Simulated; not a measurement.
Starting geometry of a relaxation: FH5OSi2 (intended: SMILES O[SiH2][SiH2]F), bond Si2-H6 stretched by 0.5 A.

```xyz
9

O     -1.8733     0.7590     0.3839
Si    -0.8186    -0.5331    -0.0200
Si     1.3010     0.1506     0.1528
F      1.6017     0.6500     1.7350
H     -1.7255     1.4336    -0.3258
H     -1.1704    -1.1204    -1.8679
H     -1.0445    -1.6558     0.9022
H      2.2026    -0.9584    -0.1923
H      1.5270     1.2745    -0.7679
```
Charge 0, spin multiplicity 1.

Q: Where does a relaxation with PBE/def2-TZVP, restricted as run take it?

A: After 11 energy evaluations the energy has fallen by 27.4 kcal/mol and the intended bonds are there. Against the start: Newly counted as bonds: Si2–H6 (1.97 → 1.50 Å). The end point (C1): minimum.

Final geometry:
```xyz
9

O     -1.9991     0.6660     0.2215
Si    -0.8860    -0.5389    -0.0955
Si     1.3639     0.1472     0.1299
F      1.7075     0.5716     1.6624
H     -1.9117     1.4837    -0.2917
H     -1.0154    -1.0689    -1.4979
H     -1.2139    -1.6339     0.8640
H      2.2932    -0.9627    -0.2576
H      1.6613     1.3358    -0.7351
```

Another start of this set ends 0.27 kcal/mol lower at this level (same bonds; that end against this one: another conformation or arrangement; C1). Bonds are judged by distance (1.2 times the sum of covalent radii, 1.32 for bridging hydrogen, 1.5 where pieces are held stiffly; atoms across a flat four-ring of two O, N, S or halogen bridges, and doubly bridged s-block atoms, are not joined).
